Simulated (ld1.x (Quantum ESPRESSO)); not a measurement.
Fr: ultrasoft pseudisation with PW91, scalar-relativistic reference atom.

* Element: francium (Fr)
* Generator: ld1.x (Quantum ESPRESSO) 7.5
* Type: ultrasoft
* Functional: PW91
* Relativity: scalar-relativistic
* Frozen core: [Rn]
* Valence charge: 1
* Reference configuration: 7s1 7p0
* Partial waves: 7s (bound): rcut 3.05, rcutus 4.00 bohr; 7s channel at 0.25 Ry: rcut 3.05, rcutus 4.00 bohr; 7p (bound, empty): rcut 3.00, rcutus 3.60 bohr; 7p channel at 1.75 Ry: rcut 3.00, rcutus 3.60 bohr; 6d channel at -0.1 Ry: rcut 3.65, rcutus 4.65 bohr; 6d channel at 2.3 Ry: rcut 3.65, rcutus 4.65 bohr
* Local potential: all-electron potential smoothed inside 3.85 bohr (lloc = -1)
* Core correction: Bessel-smoothed model core, default radius (core density twice the valence density)
* Augmentation charge: built from norm-conserving waves at rcut, not smoothed further

All-electron outer shells of the reference configuration (PW91, scalar-relativistic, ld1.x):

```json
{"shell": "6p", "level (eV)": "-12.26", "outermost node (bohr)": "1.01", "outermost maximum (bohr)": "1.93"}
{"shell": "7s", "level (eV)": "-2.18", "outermost node (bohr)": "2.12", "outermost maximum (bohr)": "4.58"}
{"shell": "7p", "level (eV)": "-0.63", "outermost node (bohr)": "2.81", "outermost maximum (bohr)": "7.09"}
```

**Question.** Does this generation succeed?

**Answer.** No. ld1.x (Quantum ESPRESSO) 7.5 stopped with "run_pseudo: Errors in PS-KS equation": the pseudo-atom solver did not find the valence states with the expected number of nodes, which is the usual sign of a ghost state. Before that it printed "Warning: n=1, l=0 expected 0 nodes, found 1".

Timing: the run behind this lasted 1.3 s of wall time on one thread (processor not recorded).
